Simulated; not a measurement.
Reaction (substitution at a C–Cl bond): `N=C(O)Cl` + `[OH][InH2]` → `N=C(O)[O][InH2]` + HCl

Calculated with an electronic-structure code (gas phase, PBE0-D4/def2-TZVP geometries, no zero-point term in ΔE). CCSD(T)/CBS adds triple-zeta CCSD(T) − MP2 to the extrapolated MP2 energy (def2 sets, frozen cores). This one scheme is used for every species. Functionals use def2-TZVPP. def2 core potentials past Kr. For In outer-core shells are correlated without core-valence functions, which leaves a few kJ/mol of doubt a bond. Each species was taken in one conformer, which may not be the lowest.

`N=C(O)Cl`:

Cartesian coordinates in Å:
```
N 0.512 0.900 0.329
C 0.022 -0.197 -0.019
O -1.202 -0.332 -0.521
Cl 0.796 -1.749 0.068
H 1.454 0.819 0.688
H -1.581 0.559 -0.545
```

`[OH][InH2]`:

Z-matrix (Å, degrees):
```
In
O 1 1.991
H 1 1.715 2 114.8
H 1 1.705 2 111.5 3 -180.0
H 2 0.959 1 113.4 3 0.0
```

`N=C(O)[O][InH2]`:

Z-matrix (Å, degrees):
```
C
O 1 1.344
O 1 1.316 2 109.8
N 1 1.274 2 119.0 3 180.0
H 2 0.965 1 105.2 3 -179.9
In 3 2.022 1 126.7 2 -179.0
H 4 1.013 1 112.5 2 -180.0
H 6 1.696 3 106.7 1 -179.9
H 6 1.702 3 114.0 1 0.1
```

HCl:

```xyz
2

Cl   -0.122    0.603   -0.173
H     0.122   -0.603    0.173
```

Q: Is it downhill or uphill in electronic energy at CCSD(T)/CBS, and by how much? (Best estimate.)

A: The calculation gave: Downhill: ΔE = -10.1 kcal/mol.

Q: What do these levels give: r2SCANh-D4, ωB97M-V, PBE0, r2SCAN0, HF/def2-TZVPP, CCSD/CBS(def2)? (Best estimate.)

A: The calculation gave: r2SCANh-D4 -10.0, ωB97M-V -10.2, PBE0 -9.4, r2SCAN0 -10.8, HF/def2-TZVPP -15.4, CCSD/CBS(def2) -11.0 kcal/mol.

Largest T1 diagnostic among the species: 0.017.

Leaving LDA and LC-ωPBE aside and taking each functional with its dispersion term where it has one, the values, not all of them listed here, spread over 5.7 kcal/mol, from BHLYP-D4 to revPBE-D4. LDA lies −2.4 kcal/mol from PBE without D4. From r2SCAN to r2SCAN0 (25 % exact exchange), in def2-TZVPP and without D4, ΔE moves by −1.9 kcal/mol.

Wall-clock times of runs on species here (2 to 9 atoms): PBE-D4/def2-TZVPP single point (4 runs), 0.25 to 3.6 s each on 2 threads; BHLYP-D4/def2-TZVPP single point (4 runs), 0.25 to 3.7 s each on 2 threads; wB97M-V/def2-TZVPP single point (4 runs), 0.8 to 13 s each on 2 threads; PBE0-D4/def2-TZVP vibrational analysis (4 runs), 1.5 s to 1.8 min each on 2 threads, plus one NVIDIA H100 GPU for one of the runs. They ran on AMD EPYC 7R13 or Arm Neoverse V1 (where recorded). Some hosts and some GPUs were shared, so the times are rough. The program was a development build.
